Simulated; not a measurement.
Values are calculated unless marked as measured or tabulated.
Species: P III. Configuration: [Ne] 3s2 3p1 (the NIST ground configuration). Code: a radial shooting solver on a logarithmic mesh with Libxc functionals. Model: scalar-relativistic Kohn-Sham, LDA (Slater exchange, Perdew-Wang correlation), spin-unpolarised, spherical densities, point nucleus.

Unscreened Slater integrals over Kohn-Sham orbitals (eV). Empty in this configuration: 3d.

| integral | value |
|---|---|
| F0(3p,3p) | 12.492 |
| F2(3p,3p) | 6.3650 |
| F0(3p,3s) | 13.209 |
| G1(3p,3s) | 8.7797 |
| F0(3p,2p) | 16.965 |
| F2(3p,2p) | 2.9004 |
| G0(3p,2p) | 1.2027 |
| G2(3p,2p) | 1.1847 |
| F0(3p,2s) | 16.781 |
| G1(3p,2s) | 0.92833 |
| F0(3p,3d) | 10.616 |
| F2(3p,3d) | 5.1031 |
| G1(3p,3d) | 6.3994 |
| G3(3p,3d) | 3.8412 |
| F0(3s,3s) | 14.076 |
| F0(3s,2p) | 18.682 |
| G1(3s,2p) | 1.4283 |
| F0(3s,2s) | 18.531 |
| G0(3s,2s) | 1.1388 |
| F0(3s,3d) | 11.060 |
| G2(3s,3d) | 4.6453 |
| F0(2p,2p) | 51.573 |
| F2(2p,2p) | 23.735 |
| F0(2p,2s) | 49.020 |
| G1(2p,2s) | 29.102 |
| F0(2p,3d) | 12.688 |
| F2(2p,3d) | 1.4735 |
| G1(2p,3d) | 0.76945 |
| G3(2p,3d) | 0.42996 |
| F0(2s,2s) | 47.346 |
| F0(2s,3d) | 12.683 |
| G2(2s,3d) | 0.60018 |
| F0(3d,3d) | 9.3879 |
| F2(3d,3d) | 4.6164 |
| F4(3d,3d) | 2.9349 |

Derived for the open shells (J is the average intra-shell exchange parameter used in DFT+U). 3p: J = F2/5 = 1.273 eV.

Timing: the run behind this took 0.06 s on one thread (processor not recorded).
